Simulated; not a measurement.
One elementary step

Start structure (CH6BrFSi, closed shell), relaxed at PBE0-D4/def2-TZVP:

Si1  (-1.197, 0.057, -0.003)
F2  (-0.681, -0.795, -1.277)
H3  (-1.978, 1.195, -0.546)
H4  (-2.081, -0.844, 0.776)
C5  (0.268, 0.617, 0.976)
H6  (1.267, -1.190, -1.745)
Br7  (2.692, -1.252, -1.737)
H8  (0.925, 1.251, 0.376)
H9  (0.850, -0.233, 1.338)
H10  (-0.065, 1.196, 1.843)
(Å)

The step: CH₅FSi ([CH3][SiH2][F]) + HBr → CH₅BrSi ([CH3][SiH2][Br]) + HF; bonds formed: Si1–Br7, F2–H6; bonds broken: Si1–F2, H6–Br7. Computed with an electronic-structure code (basis: def2-TZVPP and def2-QZVPP); correlated methods freeze the cores. Filled d shells of the heavier atoms are correlated. The def2 sets are not built for correlating such inner shells, so the correlated values are less sure here. Extrapolation: Hartree–Fock as exp(−7.88 √X), correlation as X^−2.97. Energies below are by CCSD(T) at an estimated basis limit (MP2 extrapolated from triple and quadruple zeta, plus CCSD(T) − MP2 in triple zeta).

**Question.** What are the electronic barrier and the energy of the step, from the start structure to the end structure? (An estimate is asked for; the value comes from the calculation.)

**Answer.** Computed: Barrier 37.61 kcal/mol; step energy 7.05 kcal/mol (uphill); reverse barrier, their difference, 30.55 kcal/mol. Barrier and step energy count from the start structure, the reverse barrier from the end structure.

The saddle point: One imaginary mode of 324i cm⁻¹.
```csv
pair,start (Å),saddle (Å),end (Å)
Si1–Br7,4.45,2.63,2.25
F2–H6,2.04,1.03,0.93
Si1–F2,1.62,1.98,3.68
H6–Br7,1.43,1.85,2.36
```

Zero-point energy (harmonic, PBE0-D4): ZPE is 40.06 kcal/mol at the start and 40.87 kcal/mol at the saddle, so the barrier goes from 37.61 to 38.42 kcal/mol.

T1 diagnostic: at most 0.010.

Labels in which every atom is bracketed show which atoms are joined, not bond orders.

For scale, one of the runs: CCSD(T)/def2-TZVPP, 236 basis functions, launched by `dft run in.yaml --threads 8 --pin off --events-out ev --progress --plain --max-ram 19148MiB`. Hardware: 8 CPU threads of an Arm Neoverse V1, shared host. Wall time 94 s; peak host memory 4.5 GiB.
